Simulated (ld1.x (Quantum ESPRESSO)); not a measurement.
# Plane-wave convergence, PAW potential for americium

americium, PAW, made with ld1.x (Quantum ESPRESSO) 7.5 (BLYP, scalar-relativistic). Core [Rn], reference 5f6 6d0 7s0 7p0 (charge +3). Waves: 7s (bound, empty): rcut 1.80, rcutus 2.40 bohr; 7s channel at 3 Ry: rcut 1.80, rcutus 2.40 bohr; 7p (bound, empty): rcut 2.80, rcutus 3.35 bohr; 7p channel at 0.35 Ry: rcut 2.80, rcutus 3.35 bohr; 6d (bound, empty): rcut 1.85, rcutus 2.20 bohr; 6d channel at 2.95 Ry: rcut 1.85, rcutus 2.20 bohr; 5f (bound): rcut 0.95, rcutus 1.25 bohr; 5f channel at -0.05 Ry: rcut 0.95, rcutus 1.25 bohr. Local part: all-electron potential smoothed inside 1.95 bohr (lloc = -2). Core correction: Bessel-smoothed model core inside 1.25 bohr. Augmentation charge: BESSEL, radius 0.85 bohr.

The pseudo-atom Hamiltonian at the reference potential is diagonalised in spherical Bessel functions j_l(qr) that vanish at 20 bohr, with q² up to the cutoff. All-electron valence levels (Ry): 7s -1.7060, 7p -1.2339, 6d -1.6894, 5f -2.1566.

**Question.** How do the lowest levels (Ry) of each channel move with the cutoff, and are there ghosts?

**Answer.**

```json
{"cutoff (Ry)": "8", "s #1": "-3.7853", "s #2": "-1.5153", "p #1": "-1.3419", "p #2": "-1.2334", "d #1": "-1.6459", "f #1": "-0.7910", "Σ f·Δε (mRy)": "8194.4"}
{"cutoff (Ry)": "15", "s #1": "-6.0966", "s #2": "-1.7021", "p #1": "-1.8630", "p #2": "-1.2339", "d #1": "-1.6858", "f #1": "-0.8803", "Σ f·Δε (mRy)": "7658.5"}
{"cutoff (Ry)": "21", "s #1": "-6.2054", "s #2": "-1.7059", "p #1": "-1.8817", "p #2": "-1.2339", "d #1": "-1.6892", "f #1": "-0.9578", "Σ f·Δε (mRy)": "7193.6"}
{"cutoff (Ry)": "30", "s #1": "-6.2115", "s #2": "-1.7060", "p #1": "-1.8823", "p #2": "-1.2339", "d #1": "-1.6894", "f #1": "-1.1845", "Σ f·Δε (mRy)": "5833.3"}
{"cutoff (Ry)": "45", "s #1": "-6.2151", "s #2": "-1.7061", "p #1": "-1.8826", "p #2": "-1.2339", "d #1": "-1.6894", "f #1": "-1.7400", "Σ f·Δε (mRy)": "2500.9"}
{"cutoff (Ry)": "60", "s #1": "-6.2151", "s #2": "-1.7061", "p #1": "-1.8826", "p #2": "-1.2339", "d #1": "-1.6894", "f #1": "-2.0458", "Σ f·Δε (mRy)": "665.5"}
{"cutoff (Ry)": "80", "s #1": "-6.2151", "s #2": "-1.7061", "p #1": "-1.8826", "p #2": "-1.2339", "d #1": "-1.6894", "f #1": "-2.1511", "Σ f·Δε (mRy)": "33.8"}
{"cutoff (Ry)": "100", "s #1": "-6.2151", "s #2": "-1.7061", "p #1": "-1.8826", "p #2": "-1.2339", "d #1": "-1.6894", "f #1": "-2.1551", "Σ f·Δε (mRy)": "10.3"}
{"cutoff (Ry)": "140", "s #1": "-6.2151", "s #2": "-1.7061", "p #1": "-1.8826", "p #2": "-1.2339", "d #1": "-1.6894", "f #1": "-2.1564", "Σ f·Δε (mRy)": "1.9"}
{"cutoff (Ry)": "200", "s #1": "-6.2151", "s #2": "-1.7061", "p #1": "-1.8826", "p #2": "-1.2339", "d #1": "-1.6894", "f #1": "-2.1567", "Σ f·Δε (mRy)": "0.5"}
{"cutoff (Ry)": "260", "s #1": "-6.2151", "s #2": "-1.7061", "p #1": "-1.8826", "p #2": "-1.2339", "d #1": "-1.6894", "f #1": "-2.1567", "Σ f·Δε (mRy)": "0.2"}
{"cutoff (Ry)": "400", "s #1": "-6.2151", "s #2": "-1.7061", "p #1": "-1.8826", "p #2": "-1.2339", "d #1": "-1.6894", "f #1": "-2.1568", "Σ f·Δε (mRy)": "0.0"}
```

Result: ghost states, extra bound levels that the all-electron valence spectrum of the same l lacks: s at -84.6 eV, p at -25.6 eV (a true bound ghost makes a file unfit for plane-wave use); 10 mRy is reached at 110 Ry and 1 mRy at 200 Ry.

Test run stopped at test 7 of 7 (negative rho), 3 before it not solved.

The calculation behind this needed 7.2 s of wall time on one thread (processor not recorded).
